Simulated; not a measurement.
Values are calculated unless marked as measured or tabulated.
Isoelectronic series with 11 electrons, each ion in its NIST ground configuration. Level of theory: scalar-relativistic Kohn-Sham, r2SCAN, spin-polarised, spherical densities, finite nucleus; open shells are filled with parallel spins first (spin-orbit coupling, left out, can overturn this in heavy ions); meta-GGA in the generalised Kohn-Sham scheme; Fermi nuclear charge, rms radius of each element as measured or else 0.836 A^(1/3) + 0.57 fm (a radial shooting solver on a logarithmic mesh with Libxc functionals). Total energies (hartree) and orbital eigenvalues (eV) (* marks an orbital that is empty in some or all of the ions):

ion	configuration	E (hartree)	3s down*	3s up	2p down	2p up	2s down
Bi72+	[Ne] 3s1	-14641.5284	-9319.471	-9396.584	-20448.65	-20454.16	-22764.93
At74+	[Ne] 3s1	-15455.3868	-9886.104	-9965.060	-21596.02	-21601.76	-24157.56
Fr76+	[Ne] 3s1	-16298.5065	-10475.37	-10556.15	-22778.97	-22784.94	-25610.17
Ac78+	[Ne] 3s1	-17172.7568	-11088.62	-11171.18	-23997.93	-24004.15	-27127.22
Pa80+	[Ne] 3s1	-18078.6945	-11726.53	-11810.85	-25253.40	-25259.88	-28710.90
Np82+	[Ne] 3s1	-19017.6589	-12390.25	-12476.31	-26545.90	-26552.64	-30364.93
Am84+	[Ne] 3s1	-19990.3955	-13080.64	-13168.39	-27875.96	-27882.99	-32092.02
Bk86+	[Ne] 3s1	-21000.5072	-13800.18	-13889.59	-29244.02	-29251.34	-33900.72
Es88+	[Ne] 3s1	-22047.4974	-14549.14	-14640.16	-30650.74	-30658.37	-35791.62
Md90+	[Ne] 3s1	-23133.8076	-15329.46	-15422.07	-32096.66	-32104.61	-37771.33
Lr92+	[Ne] 3s1	-24261.2940	-16142.83	-16236.97	-33582.36	-33590.66	-39845.51
Db94+	[Ne] 3s1	-25432.8110	-16991.60	-17087.23	-35108.45	-35117.12	-42022.21
Bh96+	[Ne] 3s1	-26650.3781	-17877.69	-17974.76	-36675.55	-36684.62	-44308.00
Mt98+	[Ne] 3s1	-27915.9816	-18803.06	-18901.52	-38284.37	-38293.86	-46709.58

Time and hardware: 14 timed runs behind this took 0.1 s of wall time each, on one thread (processor not recorded).
